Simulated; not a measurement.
# Molecular dynamics of AsBF$_{2}$H$_{4}$

Input:

```yaml
crystal:
  periodic: [false, false, false]
  atoms:
    - { symbol: B, position_ang: [-0.757815, -0.427124, -0.395581] }
    - { symbol: H, position_ang: [0.23731, -1.146357, -0.991491] }
    - { symbol: F, position_ang: [-1.450617, -1.268867, 0.399344] }
    - { symbol: F, position_ang: [-1.396844, 0.264527, -1.361831] }
    - { symbol: H, position_ang: [0.549417, -0.388406, -0.32177] }
    - { symbol: As, position_ang: [0.24814, 1.097171, 0.96251] }
    - { symbol: H, position_ang: [1.258221, 0.207162, 1.690283] }
    - { symbol: H, position_ang: [1.312189, 1.661794, 0.018538] }
basis:
  gaussian: { orbitals: def2-SVP }
hamiltonian:
  xc: b3lyp
md:
  timestep: 0.5
  n_steps: 200
  ensemble: nve
  temperature: 300.0
  initial_velocities: maxwell_boltzmann
  seed: 11642
```

Run as:

```bash
$ dft run input.yaml --threads 2 --pin off --max-ram 3072MiB --backend cpu --events-out ev --progress --plain --runs-dir out
```

It starts at the highest image of a converged band, a first-order saddle point between two minima.

Output, in part (one step line in 3, the closing report, with atoms numbered from 0):

```
md step     0: t =     0.00 fs  T =   300.0 K  F+E_penalty+E_count = -67006.62037905 eV  E_kin = 0.232668 eV  conserved = -67006.38771105 eV  (24 SCF iters)
md step     3: t =     1.50 fs  T =   281.0 K  F+E_penalty+E_count = -67006.60551235 eV  E_kin = 0.217912 eV  conserved = -67006.38760022 eV  (30 SCF iters)
md step     6: t =     3.00 fs  T =   243.3 K  F+E_penalty+E_count = -67006.57609391 eV  E_kin = 0.188719 eV  conserved = -67006.38737489 eV  (30 SCF iters)
md step     9: t =     4.50 fs  T =   224.1 K  F+E_penalty+E_count = -67006.56112421 eV  E_kin = 0.173816 eV  conserved = -67006.38730797 eV  (30 SCF iters)
md step    12: t =     6.00 fs  T =   235.8 K  F+E_penalty+E_count = -67006.57026201 eV  E_kin = 0.182863 eV  conserved = -67006.38739863 eV  (29 SCF iters)
md step    15: t =     7.50 fs  T =   265.7 K  F+E_penalty+E_count = -67006.59343398 eV  E_kin = 0.206029 eV  conserved = -67006.38740526 eV  (29 SCF iters)
md step    18: t =     9.00 fs  T =   313.4 K  F+E_penalty+E_count = -67006.63033740 eV  E_kin = 0.243080 eV  conserved = -67006.38725723 eV  (29 SCF iters)
md step    21: t =    10.50 fs  T =   404.6 K  F+E_penalty+E_count = -67006.70089601 eV  E_kin = 0.313763 eV  conserved = -67006.38713333 eV  (29 SCF iters)
md step    24: t =    12.00 fs  T =   561.4 K  F+E_penalty+E_count = -67006.82271563 eV  E_kin = 0.435372 eV  conserved = -67006.38734346 eV  (29 SCF iters)
md step    27: t =    13.50 fs  T =   752.4 K  F+E_penalty+E_count = -67006.97168485 eV  E_kin = 0.583569 eV  conserved = -67006.38811612 eV  (29 SCF iters)
md step    30: t =    15.00 fs  T =   870.9 K  F+E_penalty+E_count = -67007.06423598 eV  E_kin = 0.675468 eV  conserved = -67006.38876771 eV  (29 SCF iters)
md step    33: t =    16.50 fs  T =   867.4 K  F+E_penalty+E_count = -67007.06028634 eV  E_kin = 0.672712 eV  conserved = -67006.38757466 eV  (29 SCF iters)
md step    36: t =    18.00 fs  T =   954.3 K  F+E_penalty+E_count = -67007.12674153 eV  E_kin = 0.740154 eV  conserved = -67006.38658730 eV  (29 SCF iters)
md step    39: t =    19.50 fs  T =  1265.2 K  F+E_penalty+E_count = -67007.36965301 eV  E_kin = 0.981231 eV  conserved = -67006.38842182 eV  (29 SCF iters)
md step    42: t =    21.00 fs  T =  1530.6 K  F+E_penalty+E_count = -67007.57630661 eV  E_kin = 1.187044 eV  conserved = -67006.38926216 eV  (29 SCF iters)
md step    45: t =    22.50 fs  T =  1583.3 K  F+E_penalty+E_count = -67007.61635819 eV  E_kin = 1.227937 eV  conserved = -67006.38842073 eV  (29 SCF iters)
md step    48: t =    24.00 fs  T =  1535.2 K  F+E_penalty+E_count = -67007.57811893 eV  E_kin = 1.190638 eV  conserved = -67006.38748084 eV  (29 SCF iters)
md step    51: t =    25.50 fs  T =  1545.1 K  F+E_penalty+E_count = -67007.58545771 eV  E_kin = 1.198309 eV  conserved = -67006.38714850 eV  (29 SCF iters)
md step    54: t =    27.00 fs  T =  1671.4 K  F+E_penalty+E_count = -67007.68387895 eV  E_kin = 1.296235 eV  conserved = -67006.38764413 eV  (29 SCF iters)
md step    57: t =    28.50 fs  T =  1829.8 K  F+E_penalty+E_count = -67007.80778467 eV  E_kin = 1.419123 eV  conserved = -67006.38866158 eV  (29 SCF iters)
md step    60: t =    30.00 fs  T =  1864.4 K  F+E_penalty+E_count = -67007.83486191 eV  E_kin = 1.445965 eV  conserved = -67006.38889693 eV  (29 SCF iters)
md step    63: t =    31.50 fs  T =  1763.2 K  F+E_penalty+E_count = -67007.75501109 eV  E_kin = 1.367499 eV  conserved = -67006.38751204 eV  (29 SCF iters)
md step    66: t =    33.00 fs  T =  1747.5 K  F+E_penalty+E_count = -67007.74221230 eV  E_kin = 1.355287 eV  conserved = -67006.38692519 eV  (29 SCF iters)
md step    69: t =    34.50 fs  T =  1898.2 K  F+E_penalty+E_count = -67007.86060953 eV  E_kin = 1.472163 eV  conserved = -67006.38844644 eV  (29 SCF iters)
md step    72: t =    36.00 fs  T =  1998.1 K  F+E_penalty+E_count = -67007.93842095 eV  E_kin = 1.549648 eV  conserved = -67006.38877288 eV  (30 SCF iters)
md step    75: t =    37.50 fs  T =  1968.7 K  F+E_penalty+E_count = -67007.91483425 eV  E_kin = 1.526823 eV  conserved = -67006.38801135 eV  (30 SCF iters)
md step    78: t =    39.00 fs  T =  1914.4 K  F+E_penalty+E_count = -67007.87229148 eV  E_kin = 1.484749 eV  conserved = -67006.38754284 eV  (30 SCF iters)
md step    81: t =    40.50 fs  T =  1913.3 K  F+E_penalty+E_count = -67007.87142186 eV  E_kin = 1.483911 eV  conserved = -67006.38751116 eV  (25 SCF iters)
md step    84: t =    42.00 fs  T =  1974.4 K  F+E_penalty+E_count = -67007.91869635 eV  E_kin = 1.531253 eV  conserved = -67006.38744375 eV  (26 SCF iters)
md step    87: t =    43.50 fs  T =  2098.2 K  F+E_penalty+E_count = -67008.01489251 eV  E_kin = 1.627285 eV  conserved = -67006.38760791 eV  (25 SCF iters)
md step    90: t =    45.00 fs  T =  2233.9 K  F+E_penalty+E_count = -67008.12125979 eV  E_kin = 1.732513 eV  conserved = -67006.38874704 eV  (25 SCF iters)
md step    93: t =    46.50 fs  T =  2215.9 K  F+E_penalty+E_count = -67008.10759421 eV  E_kin = 1.718587 eV  conserved = -67006.38900689 eV  (26 SCF iters)
md step    96: t =    48.00 fs  T =  2048.4 K  F+E_penalty+E_count = -67007.97568223 eV  E_kin = 1.588653 eV  conserved = -67006.38702921 eV  (30 SCF iters)
md step    99: t =    49.50 fs  T =  2032.5 K  F+E_penalty+E_count = -67007.96317844 eV  E_kin = 1.576326 eV  conserved = -67006.38685211 eV  (30 SCF iters)
md step   102: t =    51.00 fs  T =  2203.5 K  F+E_penalty+E_count = -67008.09758942 eV  E_kin = 1.708970 eV  conserved = -67006.38861903 eV  (30 SCF iters)
md step   105: t =    52.50 fs  T =  2288.9 K  F+E_penalty+E_count = -67008.16418815 eV  E_kin = 1.775192 eV  conserved = -67006.38899647 eV  (30 SCF iters)
md step   108: t =    54.00 fs  T =  2189.7 K  F+E_penalty+E_count = -67008.08652222 eV  E_kin = 1.698250 eV  conserved = -67006.38827264 eV  (26 SCF iters)
md step   111: t =    55.50 fs  T =  2015.9 K  F+E_penalty+E_count = -67007.95067950 eV  E_kin = 1.563485 eV  conserved = -67006.38719402 eV  (26 SCF iters)
md step   114: t =    57.00 fs  T =  1941.4 K  F+E_penalty+E_count = -67007.89256955 eV  E_kin = 1.505635 eV  conserved = -67006.38693465 eV  (26 SCF iters)
md step   117: t =    58.50 fs  T =  2011.7 K  F+E_penalty+E_count = -67007.94789780 eV  E_kin = 1.560216 eV  conserved = -67006.38768174 eV  (27 SCF iters)
md step   120: t =    60.00 fs  T =  2111.8 K  F+E_penalty+E_count = -67008.02629601 eV  E_kin = 1.637818 eV  conserved = -67006.38847780 eV  (27 SCF iters)
md step   123: t =    61.50 fs  T =  2111.0 K  F+E_penalty+E_count = -67008.02599710 eV  E_kin = 1.637234 eV  conserved = -67006.38876329 eV  (26 SCF iters)
md step   126: t =    63.00 fs  T =  1994.9 K  F+E_penalty+E_count = -67007.93464000 eV  E_kin = 1.547140 eV  conserved = -67006.38750035 eV  (26 SCF iters)
md step   129: t =    64.50 fs  T =  1976.2 K  F+E_penalty+E_count = -67007.91932734 eV  E_kin = 1.532677 eV  conserved = -67006.38665035 eV  (25 SCF iters)
md step   132: t =    66.00 fs  T =  2162.6 K  F+E_penalty+E_count = -67008.06574149 eV  E_kin = 1.677225 eV  conserved = -67006.38851675 eV  (26 SCF iters)
md step   135: t =    67.50 fs  T =  2286.6 K  F+E_penalty+E_count = -67008.16243165 eV  E_kin = 1.773403 eV  conserved = -67006.38902905 eV  (26 SCF iters)
md step   138: t =    69.00 fs  T =  2236.8 K  F+E_penalty+E_count = -67008.12272929 eV  E_kin = 1.734736 eV  conserved = -67006.38799314 eV  (26 SCF iters)
md step   141: t =    70.50 fs  T =  2146.8 K  F+E_penalty+E_count = -67008.05260254 eV  E_kin = 1.664976 eV  conserved = -67006.38762674 eV  (30 SCF iters)
md step   144: t =    72.00 fs  T =  2090.5 K  F+E_penalty+E_count = -67008.00879112 eV  E_kin = 1.621298 eV  conserved = -67006.38749359 eV  (29 SCF iters)
md step   147: t =    73.50 fs  T =  2096.5 K  F+E_penalty+E_count = -67008.01328768 eV  E_kin = 1.625979 eV  conserved = -67006.38730864 eV  (29 SCF iters)
md step   150: t =    75.00 fs  T =  2187.7 K  F+E_penalty+E_count = -67008.08437876 eV  E_kin = 1.696680 eV  conserved = -67006.38769869 eV  (30 SCF iters)
md step   153: t =    76.50 fs  T =  2293.7 K  F+E_penalty+E_count = -67008.16764605 eV  E_kin = 1.778940 eV  conserved = -67006.38870596 eV  (30 SCF iters)
md step   156: t =    78.00 fs  T =  2264.4 K  F+E_penalty+E_count = -67008.14504739 eV  E_kin = 1.756199 eV  conserved = -67006.38884847 eV  (30 SCF iters)
md step   159: t =    79.50 fs  T =  2114.2 K  F+E_penalty+E_count = -67008.02671000 eV  E_kin = 1.639713 eV  conserved = -67006.38699725 eV  (30 SCF iters)
md step   162: t =    81.00 fs  T =  2116.5 K  F+E_penalty+E_count = -67008.02844176 eV  E_kin = 1.641511 eV  conserved = -67006.38693046 eV  (30 SCF iters)
md step   165: t =    82.50 fs  T =  2277.3 K  F+E_penalty+E_count = -67008.15500463 eV  E_kin = 1.766156 eV  conserved = -67006.38884882 eV  (30 SCF iters)
md step   168: t =    84.00 fs  T =  2304.3 K  F+E_penalty+E_count = -67008.17621361 eV  E_kin = 1.787129 eV  conserved = -67006.38908493 eV  (30 SCF iters)
md step   171: t =    85.50 fs  T =  2135.1 K  F+E_penalty+E_count = -67008.04384625 eV  E_kin = 1.655874 eV  conserved = -67006.38797221 eV  (29 SCF iters)
md step   174: t =    87.00 fs  T =  1946.4 K  F+E_penalty+E_count = -67007.89659932 eV  E_kin = 1.509567 eV  conserved = -67006.38703262 eV  (30 SCF iters)
md step   177: t =    88.50 fs  T =  1904.5 K  F+E_penalty+E_count = -67007.86396837 eV  E_kin = 1.477049 eV  conserved = -67006.38691915 eV  (30 SCF iters)
md step   180: t =    90.00 fs  T =  2029.8 K  F+E_penalty+E_count = -67007.96191090 eV  E_kin = 1.574220 eV  conserved = -67006.38769058 eV  (30 SCF iters)
md step   183: t =    91.50 fs  T =  2185.7 K  F+E_penalty+E_count = -67008.08397743 eV  E_kin = 1.695135 eV  conserved = -67006.38884212 eV  (30 SCF iters)
md step   186: t =    93.00 fs  T =  2188.4 K  F+E_penalty+E_count = -67008.08613248 eV  E_kin = 1.697203 eV  conserved = -67006.38892976 eV  (30 SCF iters)
md step   189: t =    94.50 fs  T =  2052.8 K  F+E_penalty+E_count = -67007.97923650 eV  E_kin = 1.592082 eV  conserved = -67006.38715485 eV  (30 SCF iters)
md step   192: t =    96.00 fs  T =  2058.5 K  F+E_penalty+E_count = -67007.98329010 eV  E_kin = 1.596517 eV  conserved = -67006.38677355 eV  (30 SCF iters)
md step   195: t =    97.50 fs  T =  2254.9 K  F+E_penalty+E_count = -67008.13761453 eV  E_kin = 1.748826 eV  conserved = -67006.38878830 eV  (30 SCF iters)
md step   198: t =    99.00 fs  T =  2345.3 K  F+E_penalty+E_count = -67008.20791092 eV  E_kin = 1.818909 eV  conserved = -67006.38900202 eV  (30 SCF iters)
md step   200: t =   100.00 fs  T =  2297.3 K  F+E_penalty+E_count = -67008.16998856 eV  E_kin = 1.781705 eV  conserved = -67006.38828400 eV  (26 SCF iters)
Total energy: -67008.17024055 eV, -2462.5048365712 hartree
Atom 0 at    -2.118786    -0.913647    -0.880056 Å, force    -0.487310     0.284752     0.922631 eV/Å
Atom 1 at    -3.134584    -0.359680    -0.385280 Å, force     0.996736    -0.678959    -0.497006 eV/Å
Atom 2 at    -1.443107    -1.873352    -0.284492 Å, force    -0.379724    -0.206849     0.556136 eV/Å
Atom 3 at    -1.602528    -0.548092    -2.013370 Å, force    -0.110024     0.611809    -0.983135 eV/Å
Atom 4 at     2.088742     1.738129     1.598205 Å, force    -0.977656    -0.093311    -0.093341 eV/Å
Atom 5 at     0.548482     1.466905     1.298264 Å, force     0.758782    -0.161659     0.266520 eV/Å
Atom 6 at     0.347404     0.668279     2.601824 Å, force     0.111305     0.042272    -0.193148 eV/Å
Atom 7 at     0.062517     2.732860     1.989480 Å, force     0.087891     0.201944     0.021343 eV/Å
Dipole moment:    -0.111190     0.120742     0.136021 e Å
```

The run went to its last step. The conserved energy stayed within 0.19 meV per atom of its start (net change -0.072 meV per atom), so the integration is sound. The system heated up, since it started high on the potential surface and ran downhill. A run of 0.1 ps of so small a system gives no equilibrium averages. The orbitals stay closed-shell, which can raise the energy where a bond breaks towards radicals; this wasn't checked here.

The step under study would form B1–As6, H2–H5 and break B1–H2, H5–As6. These pairs go: B1–As6 2.28 → 4.19 Å, H2–H5 1.06 → 5.97 Å, B1–H2 1.36 → 1.26 Å, H5–As6 1.99 → 1.59 Å. In the last frame they stand as before the step (other bonds may differ from the relaxed reactants and products). Also parted: B1–H5 1.31 → 5.56 Å. It ends as AsH3 + BF2H. Pairs count as bonded within 1.25 times the sum of covalent radii (0.12 Å more for H–H).

Last frame:

```xyz
8
Properties=species:S:1:pos:R:3
B -2.119 -0.914 -0.880
H -3.135 -0.360 -0.385
F -1.443 -1.873 -0.284
F -1.603 -0.548 -2.013
H 2.089 1.738 1.598
As 0.548 1.467 1.298
H 0.347 0.668 2.602
H 0.062 2.733 1.990
```

Run time: 6.7 min on 2 threads of Arm Neoverse V1, with other jobs on the host, peak memory 0.2 GiB.
